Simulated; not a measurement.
C₂H₃AgOSe⁺, that is Ag(CO)(SeMe) with one electron fewer: single points at one geometry.

```yaml
crystal:
  periodic: [false, false, false]
  atoms:
    - {symbol: Ag, position_ang: [0.611557, -0.259932, 1.398963]}
    - {symbol: C, position_ang: [0.350309, -1.605250, 2.860887]}
    - {symbol: O, position_ang: [0.178181, -2.391174, 3.679019]}
    - {symbol: Se, position_ang: [0.965456, 1.383004, -0.335644]}
    - {symbol: C, position_ang: [-0.348327, 0.787456, -1.699211]}
    - {symbol: H, position_ang: [-0.126807, -0.238895, -2.043659]}
    - {symbol: H, position_ang: [-0.250355, 1.483680, -2.553504]}
    - {symbol: H, position_ang: [-1.380014, 0.841100, -1.306842]}
basis:
  gaussian: {orbitals: def2-TZVP, initial_orbitals: start.molden}
total_charge: 1
magnetization: {spin_polarized: true, initial_magnetization: 1}
hamiltonian: {xc: r2scan, dispersion: d4}
scf: {omitted_lower_state_checks: [starts]}
output: {orbitals: {seedname: orbitals}}
```

The file start.molden holds the orbitals of an earlier run on this structure, at another level or in another basis.

```sh
$ dft run in.yaml --threads 4 --pin off --events-out ev --progress --plain --max-ram 3916MiB
```

Output, abridged:

```
Functional definition: r2SCAN
1383 factors; their error is unknown
mean field evaluation 1: about -73513.2011 eV, gradient 5.4e0 eV
mean field evaluation 2: about -73513.2737 eV, gradient 1.1e-1 eV
mean field evaluation 4: about -73513.2393 eV, gradient 6.2e-4 eV
mean field -73513.23925952 eV, -2701.5617137242 hartree, gradient 1.5e-5 eV, S^2 0.755842; 0 other end points of the search recorded, 0 dependent functions left out
reference -73513.23927553 eV, -2701.5617143124 hartree; 38, 37 occupied and 161, 162 virtual orbitals, 1383 factors
Total energy: -73513.27957419 eV, -2701.5631952609 hartree
Checks for a lower state left out: starts
```

Hardware: 4 threads of Arm Neoverse V1 on a shared host. Wall time 10 s.

As the first input, with `hamiltonian: {xc: pbe0, dispersion: d4}` (abridged; 6.5 s):

```
Functional definition: PBE0
mean field -73501.66787590 eV, -2701.1364732194 hartree, gradient 1.6e-5 eV, S^2 0.754543
Total energy: -73501.81710205 eV, -2701.1419571793 hartree
Checks for a lower state left out: starts
```

The first input with `hamiltonian: {xc: pbe, dispersion: d4}` (abridged; 3.8 s):

```
Functional definition: PBE
mean field -73500.15182780 eV, -2701.0807594794 hartree, gradient 4.1e-5 eV, S^2 0.753016
Total energy: -73500.32673591 eV, -2701.0871872339 hartree
Checks for a lower state left out: starts
```

The first input with `gaussian: {orbitals: def2-SVP, initial_orbitals: start.molden}`, `correlation: {method: ccsd_t}`, `scf: {omitted_lower_state_checks: [starts, cluster_reference]}` and without the key `hamiltonian` (abridged; 95 s):

```
Functional definition: HF
mean field -73406.67427963 eV, -2697.6455229456 hartree, gradient 2.5e-6 eV, S^2 0.761195
12 core orbitals not correlated: weight in the atoms' cores, before any rotation towards them, 1.000 or more for the frozen orbitals, at most 0.000 for the correlated occupied ones
second order -27.53179507 eV of doubles, -0.00000000 eV of singles
cycle   1  -26.58903880 eV  change    9.4e-1 eV  update   1.6e-1
cycle   2  -27.41939129 eV  change   -8.3e-1 eV  update   5.3e-2
cycle   3  -27.63049998 eV  change   -2.1e-1 eV  update   2.8e-2
cycle   4  -27.62547064 eV  change    5.0e-3 eV  update   8.9e-3
cycle   5  -27.61875030 eV  change    6.7e-3 eV  update   4.3e-3
cycle   6  -27.62129667 eV  change   -2.5e-3 eV  update   1.7e-3
cycle   7  -27.62101461 eV  change    2.8e-4 eV  update   7.5e-4
cycle   8  -27.62066126 eV  change    3.5e-4 eV  update   3.0e-4
cycle   9  -27.62079836 eV  change   -1.4e-4 eV  update   1.2e-4
cycle  10  -27.62082984 eV  change   -3.1e-5 eV  update   6.4e-5
perturbative correction -0.93457100 eV, -0.0343448507 hartree
Total energy: -73435.22968047 eV, -2698.6949145707 hartree
Checks for a lower state left out: starts, cluster_reference
```

Geometry: PBE-D4/def2-SVP, that of the neutral singlet.

In the def2 sets Ag takes a core potential; there is no spin–orbit coupling. Correlated methods freeze 12 core orbitals; core or outer-core shells of Ag, Se are correlated, in sets that lack core-valence functions.
